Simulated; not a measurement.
Abridged output of a molecular run:

```
Functional definition: HF
1781 factors; integrals over basis functions are off by at most 1.3e-3 eV
mean field evaluation 1: about -21179.9320 eV, gradient 4.3e1 eV
mean field evaluation 2: about -21179.9949 eV, gradient 4.3e1 eV
mean field evaluation 4: about -21185.0291 eV, gradient 5.3e0 eV
mean field evaluation 8: about -21185.1135 eV, gradient 1.7e-4 eV
mean field -21185.11345474 eV, -778.5385596761 hartree, gradient 1.4e-6 eV, S^2 0.000000; 0 other end points of the search recorded, 0 dependent functions left out
15 core orbitals not correlated: weight in the atoms' cores, before any rotation towards them, 1.000 or more for the frozen orbitals, at most 0.000 for the correlated occupied ones
reference -21185.11345474 eV, -778.5385596761 hartree; 21, 21 occupied and 140, 140 virtual orbitals, 1781 factors
second order -24.20153902 eV of doubles, -0.00000000 eV of singles
cycle   1  -25.98202656 eV  change    -1.8e0 eV  update   1.1e-1
cycle   2  -26.73992872 eV  change   -7.6e-1 eV  update   3.3e-2
cycle   3  -26.85965805 eV  change   -1.2e-1 eV  update   1.5e-2
cycle   4  -26.85614616 eV  change    3.5e-3 eV  update   4.6e-3
cycle   5  -26.85590511 eV  change    2.4e-4 eV  update   2.0e-3
cycle   6  -26.85547607 eV  change    4.3e-4 eV  update   6.6e-4
cycle   7  -26.85540030 eV  change    7.6e-5 eV  update   2.1e-4
cycle   8  -26.85542530 eV  change   -2.5e-5 eV  update   6.4e-5
cycle   9  -26.85540863 eV  change    1.7e-5 eV  update   1.8e-5
perturbative correction -0.78505472 eV, -0.0288502288 hartree
Total energy: -21212.75391809 eV, -779.5543279689 hartree
```

Its atoms:

```xyz
21

B    -0.8599   -1.8185    1.1377
N    -0.3231   -0.8219    0.3035
Si    1.3992   -0.9120   -0.0298
C     2.4045   -0.3501    1.4329
Si   -1.3140    0.4797   -0.3489
C    -1.4939    0.2885   -2.1956
C    -0.5354    2.1250    0.0710
H    -0.1396   -2.6867    1.5586
H    -2.0220   -1.8090    1.4336
H     1.7548   -2.3035   -0.4070
H     1.6726   -0.0257   -1.1971
H     2.2002   -0.9808    2.3014
H     3.4739   -0.4068    1.2136
H     2.1634    0.6827    1.6959
H    -2.6443    0.3697    0.3046
H    -0.5236    0.3417   -2.6959
H    -1.9523   -0.6718   -2.4435
H    -2.1270    1.0809   -2.6043
H    -0.4334    2.2460    1.1521
H    -1.1551    2.9451   -0.3018
H     0.4550    2.2273   -0.3808
```

Problem. Which basis set was used?
A. cc-pV(Q+d)Z
B. def2-QZVPP
C. cc-pV(T+d)Z
D. def2-SVP

Solution. D. It gives 176 functions.

Problem. Write the keys of the input that set method, charge and spin (a neutral closed shell needs none for the last two).

Solution. 
```yaml
correlation: {method: ccsd_t}
```

Wall-clock time of a run on this molecule (21 atoms): CCSD(T)/def2-SVP single point, 8 s. It ran on one NVIDIA H100 GPU, with 4 threads of AMD EPYC 7R13. The host and GPU were shared, and the program was a development build.
